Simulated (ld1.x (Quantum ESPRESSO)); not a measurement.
Configuration tests for titanium (TM semilocal)

ld1.x (Quantum ESPRESSO) 7.5 input, shortened:

```
&input
   title='Ti', zed=22., rel=1, dft='PZ', iswitch=3,
   config='[Ar] 3d2.5 4s1.5 4p0'
 /
 &inputp
   pseudotype=1, tm=.true., lloc=2,
   nlcc=.true., new_core_ps=.true., rcore=0.55
 /
3
3S  1  0   2.00   0.00  0.90  0.90  0.0
3P  2  1   6.00   0.00  1.40  1.40  0.0
3D  3  2   2.50   0.00  1.65  1.65  0.0
 &test
   configts(1)='3s2 3p6 3d2.5 4s1.5 4p0'
 /
```

Occupied shells without a wave of their own: 4s. They enter only through the test configuration that unscreens the potential, and ld1.x also counts them in the model core charge.

Energies are relative to the spin-unpolarised reference configuration 3s2 3p6 3d2.5 4s1.5 4p0; without spin polarisation the order of configurations can differ from experiment. Spin-polarised rows fill each open shell by Hund’s rule, majority spin first.

ld1.x takes every shell without a wave as core, so the model core holds the 4s electrons as well and exchange and correlation see them twice. This cancels in the reference configuration, but the file is broken for other ones, and its errors say nothing about a proper core correction.

```csv
valence configuration,charge,ΔE all-electron (eV),error AE − PS (meV)
3s2 3p6 3d2 4s2 4p0,0,-0.324,+14
3s2 3p6 3d2 4s1 4p0,+1,7.212,-107
3s2 3p6 3d2 4s0 4p0,+2,21.012,-646
3s2 3p6 3d2 4s1.5 4p0,+0.5,2.693,-13
3s2 3p6 3d1 4s0 4p0,+3,48.202,-937
3s1 3p6 3d2 4s2 4p0,+1,68.983,-49
3s2 3p6 3d2 4s0 4p2,0,6.111,-73
3s2 3p6 3d2.5 4s1.5 4p0 (spin-polarised),0,-1.143,-28
3s2 3p6 3d2 4s2 4p0 (spin-polarised),0,-0.994,+26
```

Levels in the configuration 3s2 3p6 3d2.5 4s1.5 4p0 (spin-polarised):

```json
{"level": "3s up", "all-electron (eV)": "-60.910", "pseudo (eV)": "-60.917"}
{"level": "3p up", "all-electron (eV)": "-37.519", "pseudo (eV)": "-37.512"}
{"level": "3d up", "all-electron (eV)": "-3.604", "pseudo (eV)": "-3.574"}
{"level": "4s up", "all-electron (eV)": "-4.510", "pseudo (eV)": "-4.468"}
{"level": "3s down", "all-electron (eV)": "-59.059", "pseudo (eV)": "-58.944"}
{"level": "3p down", "all-electron (eV)": "-35.683", "pseudo (eV)": "-35.588"}
{"level": "4s down", "all-electron (eV)": "-3.590", "pseudo (eV)": "-3.731"}
```

The run behind this took 1.9 s of wall time on one thread (processor not recorded).
